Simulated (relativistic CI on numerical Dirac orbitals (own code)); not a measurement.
Calculated levels, Es⁴¹⁺

Computed by Dirac-Coulomb-Breit CI, orbitals from a KLI potential per configuration, QED by a radiative potential, unscaled Slater integrals (own radial code, finite nucleus).

Configuration list (outside the closed core [Ar] 3d10): 4s²4p⁶4d¹⁰4f¹², 4s²4p⁶4d⁹4f¹³, 4s²4p⁶4d¹⁰4f¹¹5s, 4s²4p⁶4d⁸4f¹⁴, 4s²4p⁶4d¹⁰4f¹⁰5s², 4s²4p⁶4d¹⁰4f¹¹5p, 4s²4p⁵4d¹⁰4f¹³, 4s²4p⁶4d¹⁰4f¹⁰5s5p, 4s²4p⁶4d¹⁰4f¹¹5d, 4s²4p⁶4d¹⁰4f¹⁰5p², 4s²4p⁶4d⁹4f¹²5s, 4s²4p⁶4d¹⁰4f¹⁰5s5d, 4s²4p⁶4d⁹4f¹¹5s², 4s4p⁶4d¹⁰4f¹³, 4s²4p⁴4d¹⁰4f¹⁴, 4s²4p⁶4d¹⁰4f¹¹5f, 4s²4p⁶4d⁸4f¹³5s, 4s²4p⁶4d⁹4f¹²5p, 4s²4p⁶4d¹⁰4f¹¹6s, 4s²4p⁵4d⁹4f¹⁴, 4s²4p⁶4d¹⁰4f¹¹5g, 4s²4p⁶4d¹⁰4f¹¹6p, 4s²4p⁶4d⁸4f¹³5d, 4s²4p⁶4d¹⁰4f¹¹6d, 4s²4p⁵4d¹⁰4f¹²5s, 4p⁶4d¹⁰4f¹⁴, 4s²4p⁶4d¹⁰4f¹¹7s, 4s4p⁶4d⁹4f¹⁴, 4s²4p⁴4d¹⁰4f¹³5s, 4s4p⁶4d¹⁰4f¹²5s, 4s4p⁵4d¹⁰4f¹⁴, 4s4p⁵4d¹⁰4f¹³5s, 4p⁶4d¹⁰4f¹³5s, 4s4p⁶4d¹⁰4f¹²6s. Levels of other configurations are missing.

```
No.  Configuration  Term  J   E (eV)    %  Next component (%)  Lifetime (s)
 41    4f¹¹(2P°)5s   ³P°  0  311.055   78              22 ⁵D°      4.28e-08
 42    4f¹¹(2D°)5s   ¹D°  2  311.078   36              21 ³D°      3.61e-08
 43    4f¹¹(2P°)5s   ³P°  1  311.827   49              26 ¹P°      4.75e-08
 44    4f¹¹(2I°)5s   ³I°  7  312.516   66              20 ¹K°      9.78e-08
 45    4f¹¹(2I°)5s   ³I°  6  312.526   51              29 ³K°      6.82e-08
 46    4f¹¹(2I°)5s   ³I°  5  313.730   48              23 ³H°      6.04e-08
 47    4f¹¹(2I°)5s   ¹I°  6  313.744   43              36 ³H°      4.84e-08
 48    4f¹¹(4D°)5s   ⁵D°  4  313.924   62              17 ³G°      1.12e-06
 49    4f¹¹(4D°)5s   ⁵D°  2  313.941   32              24 ³F°      3.19e-07
 50    4f¹¹(2L°)5s   ³L°  9  314.150  100                                  
 51    4f¹¹(2D°)5s   ³D°  1  314.324   59              15 ⁵D°      5.97e-08
 52    4f¹¹(4D°)5s   ³D°  2  314.754   33              20 ⁵G°      1.49e-07
 53    4f¹¹(2L°)5s   ¹L°  8  315.076   51              49 ³L°              
 54    4f¹¹(4G°)5s   ³G°  3  315.108   21              18 ³F°      3.34e-07
 55    4f¹¹(4D°)5s   ³D°  3  315.950   56              13 ³G°      1.23e-07
 56    4f¹¹(2H°)5s   ³H°  4  319.144   61              18 ³G°      2.01e-07
 57    4f¹¹(2H°)5s   ³H°  5  319.463   30              29 ¹H°      1.62e-07
 58    4f¹¹(4I°)5s   ³I°  6  320.333   34              33 ⁵I°      1.03e-06
 59    4f¹¹(4I°)5s   ⁵I°  5  320.352   44              17 ³H°      1.43e-07
 60    4f¹¹(4I°)5s   ⁵I°  4  322.949   33              29 ³G°      2.13e-07
 61    4f¹¹(4I°)5s   ³I°  5  323.573   37              34 ³G°      8.90e-07
 62    4f¹¹(2G°)5s   ³G°  3  323.781   74               8 ⁵G°      9.08e-07
 63    4f¹¹(2G°)5s   ³G°  4  324.403   41              37 ¹G°      4.82e-07
 64    4f¹¹(4F°)5s   ⁵F°  2  326.492   35              20 ³D°      1.05e-07
 65    4f¹¹(2D°)5s   ³D°  3  326.725   30              25 ⁵F°      1.86e-07
 66    4f¹¹(4F°)5s   ⁵F°  1  327.494   33              19 ³S°      5.88e-08
 67    4f¹¹(4F°)5s   ³F°  2  327.719   33              24 ³P°      1.45e-07
 68    4f¹¹(2K°)5s   ³K°  6  328.227   55              24 ³I°      1.33e-07
 69    4f¹¹(2K°)5s   ³K°  7  328.285   34              34 ³I°      1.48e-06
 70    4f¹¹(2G°)5s   ³G°  3  328.497   60              14 ⁵G°      6.65e-08
```

Energies count from the lowest computed level; ° marks odd parity; lifetimes are radiative, by E1, M1, E2, M2 decay to levels of this space only; some are left blank where a channel outside the calculation adds to the decay or the decay crosses a small, uncertain gap. Percentages are summed over parent terms; the parents shown are those of the largest component, closed shells are left out there.

The mean weight of the leading LS term, summed over parents, in these 30 levels is 47 %, and that of the leading jj configuration (from the same eigenvectors) 92 %, so jj coupling describes them better and the LS labels are nominal.

At this charge energies of transitions that change n are usually good to better than 1 %, and those within a shell (Δn = 0) to a few per cent.

LS names give the leading component of a level, which can be under half, so a name can repeat, a term be missing and a line seem to break the LS rules.

Time and hardware: the run behind this took 18 s on one thread (processor not recorded).
